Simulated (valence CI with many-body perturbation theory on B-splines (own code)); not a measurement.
# Ds37+: magnetic and hyperfine properties of the levels

Level of theory: valence CI with perturbative core correlation (CI+MBPT): five valence electrons over a frozen Dirac-Fock core [Xe] 4f14, a basis of 7 s, 7 p, 8 d, 6 f, 4 g, 1 h functions for each j, with the one-electron correlation potential Σ1 (screened to all orders), the two-electron term Σ2, the three-electron term Σ3, Breit, model QED; selected single and double excitations, second order for the rest, scaled by the run's own slope (own B-spline code, finite nucleus).

The last digits are not significant, and no measured levels were compared; by estimate large intervals hold to a few tenths of a per cent, small ones and those within an open d or f shell to about a per cent. Excitations out of the core, of the other parity, are not computed and may begin above about 125 eV (a cautious bound); beyond it only levels of the ground parity were kept, without lifetimes.

A/g_I is the dipole constant over the nuclear g factor μ/I (μ in nuclear magnetons, uniformly magnetised nucleus), B/Q the quadrupole constant per barn. Both hold the static response of the core; the bare values leave it out. Large factors of s and p1/2 electrons are usually good to 5 to 10 %; those of open d and f shells near neutrality can be off by tens of per cent, and small factors of p3/2, d and f electrons come from cancelling terms and can be off by a factor of two or in sign, in half-filled shells by more. B is blank for J = 1/2, where it vanishes, and for nearly pure S terms. Energies count from the lowest level.

Levels are named by their leading jj configuration (3d3/2^4 stands for four electrons in 3d with j = 3/2), which in mixed levels can hold well under half, so a name can repeat and another be missing. Letters in brackets count levels of one name in rising energy.

```tsv
Level	E (cm⁻¹)	g	A/g_I (MHz)	A/g_I bare	B/Q (MHz/b)	B/Q bare
(5d3/2^4 5d5/2) J=5/2	0	1.245	7920	11600	26600	23600
(5d3/2^3 5d5/2^2) J=5/2 [a]	248770	1.331	1950	6020	7860	6660
(5d3/2^3 5d5/2^2) J=7/2 [a]	277620	1.176	10400	13100	33500	30700
(5d3/2^3 5d5/2^2) J=3/2 [a]	281650	1.129	15100	18100	24700	22600
(5d3/2^3 5d5/2^2) J=11/2	285080	1.098	15700	18000	-6530	-7050
(5d3/2^3 5d5/2^2) J=9/2	296210	1.134	13300	15800	30900	28100
(5d3/2^3 5d5/2^2) J=5/2 [b]	304940	1.125	14100	16600	-2730	-2300
(5d3/2^3 5d5/2^2) J=1/2	315090	1.724	-18400	-10600		
(5d3/2^3 5d5/2^2) J=7/2 [b]	315110	1.061	18100	20200	-37500	-34300
(5d3/2^3 5d5/2^2) J=3/2 [b]	360260	0.809	32300	32300	-35000	-32100
(5d3/2^2 5d5/2^3) J=5/2 [a]	523320	1.345	-369	3300	1060	982
(5d3/2^2 5d5/2^3) J=7/2 [a]	546460	1.214	8250	11200	-448	-410
(5d3/2^2 5d5/2^3) J=11/2	551310	1.099	15300	17400	196	204
(5d3/2^2 5d5/2^3) J=9/2 [a]	554350	1.148	12300	14800	-1930	-1770
(5d3/2^2 5d5/2^3) J=1/2 [a]	562720	0.425	57100	54900		
(5d3/2^2 5d5/2^3) J=13/2	567290	1.073	16900	18900	-42.9	-9.74
(5d3/2^2 5d5/2^3) J=3/2 [a]	569050	1.163	11700	14400	-88.7	-172
(5d3/2^2 5d5/2^3) J=5/2 [b]	570690	1.020	20000	21600	-2200	-1910
(5d3/2^2 5d5/2^3) J=9/2 [b]	587200	1.109	14700	17000	572	539
(5d3/2^2 5d5/2^3) J=7/2 [b]	591530	0.989	22100	23500	-802	-684
(5d3/2^2 5d5/2^3) J=5/2 [c]	594280	1.057	17800	19700	1600	1370
(5d3/2^2 5d5/2^3) J=3/2 [b]	594700	0.871	29000	29600	2020	1940
(5d3/2^2 5d5/2^3) J=1/2 [b]	609970	1.744	-23100	-16200		
(5d3/2^2 5d5/2^3) J=7/2 [c]	613190	1.033	19400	21200	365	296
(5d3/2^2 5d5/2^3) J=9/2 [c]	633970	1.106	14900	17100	5180	4900
(5d3/2^2 5d5/2^3) J=3/2 [c]	666060	1.184	10200	13000	-4350	-4040
(5d3/2^2 5d5/2^3) J=5/2 [d]	678820	1.182	10300	13100	3990	3790
(5d3/2 5d5/2^4) J=5/2 [a]	827510	1.264	4020	6960	-9370	-8120
(5d3/2 5d5/2^4) J=7/2 [a]	851750	1.187	10000	12800	-35600	-32600
(5d3/2 5d5/2^4) J=3/2 [a]	857020	1.030	17900	19100	-25500	-23200
(5d3/2 5d5/2^4) J=11/2	859420	1.079	16300	18200	6270	6840
(5d3/2 5d5/2^4) J=9/2	872820	1.122	13700	16000	-34500	-31500
(5d3/2 5d5/2^4) J=5/2 [b]	883270	1.114	14200	16400	5060	4540
(5d3/2 5d5/2^4) J=7/2 [b]	890910	1.028	19200	20700	40400	37100
(5d3/2 5d5/2^4) J=1/2	903050	1.429	-10600	-8090		
(5d3/2 5d5/2^4) J=3/2 [b]	945580	0.852	31200	31900	38200	35200
(5d5/2^5) J=5/2	1152100	1.168	10100	12400	-32200	-28900
```

Timing: the calculation behind this took 11 min of wall time on one thread of Intel Xeon at 2.3 GHz. The host was shared, so the time is rough.
